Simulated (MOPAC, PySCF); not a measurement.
[W(CH3)6], neutral singlet in the gas phase. 

Z-matrix (Å, degrees):
```
W
C 1 2.1373
H 2 1.1076 1 117.85
H 2 1.1116 3 108.76 1 127.11
H 2 1.1171 3 108.40 4 116.89
C 1 2.1380 2 95.85 3 -76.86
H 6 1.1075 1 117.95 2 -174.16
H 6 1.1117 7 108.74 1 126.88
H 6 1.1169 7 108.41 8 116.85
C 1 2.1380 2 95.79 3 -173.57
H 10 1.1078 1 117.46 2 -75.79
H 10 1.1113 11 108.75 1 127.24
H 10 1.1169 11 108.36 12 116.88
C 1 2.2047 2 76.17 3 51.55
H 14 1.1056 1 117.15 2 173.06
H 14 1.1115 15 108.95 1 125.32
H 14 1.1143 15 108.52 16 117.19
C 1 2.2049 2 128.72 3 109.57
H 18 1.1056 1 117.13 2 -100.46
H 18 1.1114 19 108.93 15 160.83
H 18 1.1142 19 108.52 20 117.22
C 1 2.2049 2 135.02 3 -0.62
H 22 1.1056 1 117.16 2 88.75
H 22 1.1115 23 108.94 19 160.73
H 22 1.1142 23 108.55 24 117.24
```
Charge 0, spin multiplicity 1.

All levels are single points at this geometry (BP86-D3(BJ)/def2-SVP); Pople sets use spherical d functions. Orbital energies aren't observables, and empty levels follow the basis.

B3LYP-D3(BJ)/def2-TZVP in PySCF gives HOMO (eV) = -6.84.

Question: Estimate the HOMO (eV) from each of these levels: PBE-D3(BJ)/def2-TZVP in PySCF; TPSSh-D3(BJ)/def2-TZVP in PySCF; B3LYP/6-311+G** (LANL2DZ on W) in PySCF; B3LYP/6-31G* (LANL2DZ on W) in PySCF; B3LYP/LANL2DZ in PySCF; BP86/6-31G* (LANL2DZ on W) in PySCF; M06-2X/6-31G* (LANL2DZ on W) in PySCF; PBE/6-31G* (LANL2DZ on W) in PySCF; SVWN5/6-31G* (LANL2DZ on W) in PySCF; HF/6-31G* (LANL2DZ on W) in PySCF; PM6 in MOPAC; PM7 in MOPAC.

Answer: 
```tsv
level	HOMO (eV)
PBE-D3(BJ)/def2-TZVP in PySCF	-5.86
TPSSh-D3(BJ)/def2-TZVP in PySCF	-6.40
B3LYP/6-311+G** (LANL2DZ on W) in PySCF	-6.93
B3LYP/6-31G* (LANL2DZ on W) in PySCF	-6.68
B3LYP/LANL2DZ in PySCF	-6.73
BP86/6-31G* (LANL2DZ on W) in PySCF	-5.78
M06-2X/6-31G* (LANL2DZ on W) in PySCF	-8.04
PBE/6-31G* (LANL2DZ on W) in PySCF	-5.69
SVWN5/6-31G* (LANL2DZ on W) in PySCF	-5.76
HF/6-31G* (LANL2DZ on W) in PySCF	-9.73
PM6 in MOPAC	-7.84
PM7 in MOPAC	-10.48
```
